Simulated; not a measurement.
The rutherfordium ion Rf2+ inside a hard spherical wall (all orbitals vanish at R), configuration held at [Rn] 5f14 7s2 and not refilled when levels cross. Method: scalar-relativistic Kohn-Sham, LDA (Slater exchange, Perdew-Wang correlation), spin-polarised, spherical densities, finite nucleus; Fermi nuclear charge, rms radius 5.95 fm (estimated from 0.836 A^(1/3) + 0.57 fm); computed with a radial shooting solver on a logarithmic mesh with Libxc functionals. Eigenvalues in eV for spin up, with the zero of energy where the potential of the charges vanishes at infinity; a dash marks a level that is unbound or too diffuse for the functional's potential to be trusted. A positive occupied level is held by the wall or, in an anion where self-interaction has pushed it up, behind a barrier. The pressure on the wall is -dE/dV.

R (bohr)  E (hartree)  kinetic (hartree)    e(6s)    e(6p)    e(5f)    e(7s)  e(6d, empty)  e(7p, empty)  pressure (GPa)
free      -38441.9382          48059.831  -96.411  -52.271  -36.531  -20.663       -18.622       -12.918               0
12        -38441.9382          48059.831  -96.411  -52.271  -36.531  -20.663       -18.622       -12.918        < 0.0001
10        -38441.9382          48059.831  -96.411  -52.271  -36.531  -20.663       -18.622       -12.914        0.000197
7         -38441.9365          48059.855  -96.348  -52.210  -36.468  -20.600       -18.565       -12.614           0.153
5         -38441.8793          48060.338  -95.432  -51.346  -35.545  -19.295       -17.620        -9.267            9.15
4         -38441.6324          48061.850  -93.471  -49.526  -33.532  -15.024       -15.085        -0.866            74.2
3.5       -38441.2219          48064.085  -91.296  -47.477  -31.226   -8.997       -11.816         9.524             240
3         -38440.1416          48069.621  -87.012  -43.178  -26.512    4.552        -4.782        30.575             903
2.5       -38436.8955          48085.034  -77.574  -32.524  -15.832   37.711        12.025        76.865            4160
2         -38425.4008          48133.982  -53.001   -1.134   10.582   127.93        58.261        191.10           24800
1.5       -38373.9001          48329.365   36.187   117.78   87.233   415.91        215.98        528.83          223000

Time and hardware: 11 timed runs behind this took 0.38 to 0.48 s of wall time each (median 0.44 s), on one thread (processor not recorded).
